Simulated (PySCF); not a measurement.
Isomers of C5H6N2, one conformer each. Level of theory: core-valence-separated Tamm–Dancoff BHandHLYP/aug-pcX-1 (pcseg-1 on H) in PySCF, non-relativistic, gas phase, PBE0-D3(BJ)/def2-SVP geometry. The energies are unshifted.

P. 2-methylpyrimidine (`Cc1ncccn1`)
Q. 1-vinylimidazole (`C=Cn1ccnc1`)

Main lines, eV (oscillator strength):
1. C K: 282.7 (0.055), 283.8 (0.061), 283.9 (0.057), 284.1 (0.057), 284.3 (0.067); N K: 397.2 (0.058), 400.3 (0.033), 401.8 (0.014)
2. C K: 283.1 (0.081), 283.2 (0.115), 283.9 (0.076), 286.0 (0.017), 286.5 (0.062); N K: 396.6 (0.114)
Listed: the first five lines at most of each edge with a tenth or more of its strongest line's intensity; roots within 0.03 eV on the same or equivalent atoms are summed. Only the lowest roots were sought, and the top ones are left out.

Problem. Which spectrum belongs to which isomer?

Solution. 1 = Q, 2 = P.
- P: first C line listed at 283.1 eV, hole on the aromatic CH next to a ring nitrogen; first N line listed at 396.6 eV, hole on the pyridine-type nitrogen.
- Q: first C line listed at 282.7 eV, hole on the terminal =CH2 carbon (1s→π*); first N line listed at 397.2 eV, hole on the pyridine-type nitrogen (1s→π*).

Problem. What are the ground-state energies of the isomers at BHandHLYP/aug-pcX-1 (pcseg-1 on H), relative to the lowest?

Solution. P 0.0, Q 95.7 kJ/mol (electronic energies on these geometries, no dispersion or zero-point terms).

Time and hardware: of two timed runs behind this (inputs of 13 atoms), the shorter needed 39 s of wall time and the longer 42 s, on one thread (processor not recorded).
